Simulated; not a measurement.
Values are calculated unless marked as measured or tabulated.
Species: Pa40+. Configuration: [Kr] 4d10 4f5.

Code: a radial shooting solver on a logarithmic mesh with Libxc functionals. Model: Dirac Kohn-Sham, PBE, spin-unpolarised, spherical densities, finite nucleus; open shells fill j = l - 1/2 first; Fermi nuclear charge, rms radius 5.6995 fm.

Energy parts (eV):
total: -717119.85
kinetic: 876986.15
electron-nucleus: -1763395.88
Hartree: 180269.30
exchange-correlation: -10979.42

Orbitals (lengths in bohr, moments of r in powers of bohr):
| orbital | occ. | eigenvalue (eV) | <r> | <r^2> |
|---|---|---|---|---|
| 1s1/2 | 2 | -114237.1 | 0.01388 | 0.0002703 |
| 2s1/2 | 2 | -22550.22 | 0.05750 | 0.003987 |
| 2p1/2 | 2 | -21814.96 | 0.04660 | 0.002751 |
| 2p3/2 | 4 | -18188.83 | 0.05669 | 0.003916 |
| 3s1/2 | 2 | -6847.143 | 0.1491 | 0.02557 |
| 3p1/2 | 2 | -6511.327 | 0.1400 | 0.02297 |
| 3p3/2 | 4 | -5670.337 | 0.1578 | 0.02893 |
| 3d3/2 | 4 | -5132.991 | 0.1362 | 0.02172 |
| 3d5/2 | 6 | -4961.039 | 0.1414 | 0.02330 |
| 4s1/2 | 2 | -2785.319 | 0.3127 | 0.1103 |
| 4p1/2 | 2 | -2633.862 | 0.3092 | 0.1087 |
| 4p3/2 | 4 | -2388.348 | 0.3391 | 0.1303 |
| 4d3/2 | 4 | -2147.291 | 0.3298 | 0.1247 |
| 4d5/2 | 6 | -2098.972 | 0.3381 | 0.1309 |
| 4f5/2 | 5 | -1797.422 | 0.3124 | 0.1113 |
| 4f7/2 | 0 | -1783.398 | 0.3160 | 0.1138 |
| 5s1/2 | 0 | -1478.899 | 0.5659 | 0.3574 |
| 5p1/2 | 0 | -1409.312 | 0.5712 | 0.3656 |
| 5p3/2 | 0 | -1316.441 | 0.6116 | 0.4188 |

The highest occupied level is 4f5/2 at -1797.4 eV. Summed over all electrons, <r^2> = 3.269 bohr^2, which gives a Langevin (diamagnetic) susceptibility term of -2.59 x 10^-6 cm^3/mol. The electron density at the nucleus is 5.714e+06 e/bohr^3. For comparison, the ionisation energy in NIST's Atomic Spectra Database is 1830 eV (theoretical). In exact Kohn-Sham theory the highest level is minus the ionisation energy, but local and semilocal functionals leave it too shallow, through self-interaction and a potential that decays too fast; potentials with the right tail come closer.

Beside tabulated values, note that spin-unpolarised runs miss the spin-polarisation part of the exchange energy of open shells.

Time and hardware: the run behind this took 0.16 s of wall time on one thread (processor not recorded).
